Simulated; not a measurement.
Values are calculated unless marked as measured or tabulated.
At4+, 81 electrons, occupied as [Hg] 6p1. Code: a radial shooting solver on a logarithmic mesh with Libxc functionals. Model: Dirac Kohn-Sham, PBE, spin-unpolarised, spherical densities, point nucleus; open shells are shared between the two j in proportion to 2j + 1.

Normalised radial functions P(r) = r R(r) (large component), r in bohr:

| r | 5p1/2 | 5p3/2 |
|---|---|---|
| 0.002609 | 0.0410 | 0.0119 |
| 0.004084 | 0.0674 | 0.0261 |
| 0.006393 | 0.1119 | 0.0552 |
| 0.01001 | 0.1821 | 0.1101 |
| 0.01566 | 0.2760 | 0.1991 |
| 0.02432 | 0.3544 | 0.3026 |
| 0.03806 | 0.3105 | 0.3358 |
| 0.05957 | 0.0030 | 0.1311 |
| 0.09324 | -0.4373 | -0.3138 |
| 0.1459 | -0.3338 | -0.4228 |
| 0.2284 | 0.5140 | 0.3105 |
| 0.3575 | 0.5036 | 0.6237 |
| 0.5551 | -0.8240 | -0.5187 |
| 0.8688 | -1.2428 | -1.2421 |
| 1.36 | -0.4782 | -0.6170 |
| 2.128 | -0.0532 | -0.0934 |
| 3.331 | -0.0011 | -0.0031 |
| 5.214 | 0.0000 | 0.0000 |

5p1/2: eigenvalue -180.79 eV, 3 radial nodes at r = 0.0598, 0.177, 0.430 bohr, <r> = 0.834 bohr, 90 % of the charge inside 1.20 bohr. 5p3/2: eigenvalue -150.91 eV, 3 radial nodes at r = 0.0688, 0.196, 0.471 bohr, <r> = 0.919 bohr, 90 % of the charge inside 1.32 bohr.

Time and hardware: the calculation behind this took 0.15 s of wall time on one thread (processor not recorded).
